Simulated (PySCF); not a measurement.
Bonds: Ga1-N2 1.790 Å, Ga1-N5 1.790 Å, Ga1-N8 1.789 Å, N2-C3 1.199 Å, C3-O4 1.166 Å, N5-C6 1.200 Å, C6-O7 1.166 Å, N8-C9 1.199 Å, C9-O10 1.166 Å.

Geometry: PBE0-D3(BJ)/def2-SVP; GIAO absolute shieldings from PySCF 2.14.0 with density-fitted response routines, gas phase, non-relativistic, averaged over equivalent atoms.

At B3LYP/pcSseg-1 (pcSseg-2 on Ga) (216 basis functions, 28 s wall time on 1 thread of an Arm Neoverse V2, shared host):
| atoms | σ (ppm) |
| --- | --- |
| Ga1 | 1576.1 |
| N2/N5/N8 | 218.5 |
| C3/C6/C9 | 53.9 |
| O4/O7/O10 | 191.4 |

Q: What do these become at PBE0/pcSseg-1 (pcSseg-2 on Ga)?

A: 
```csv
atoms,σ at PBE0/pcSseg-1 (pcSseg-2 on Ga),change
Ga1,1595.5,+19.4
N2/N5/N8,222.6,+4.1
C3/C6/C9,57.8,+3.9
O4/O7/O10,193.6,+2.2
```

The largest change is at Ga1 (Ga bonded to 3 N). Cost: 216 basis functions, 37 s wall time on 1 thread of an Arm Neoverse V2, shared host.

Relativistic effects, spin–orbit coupling among them, are left out; they matter for Ga and for the light atoms bonded to it.
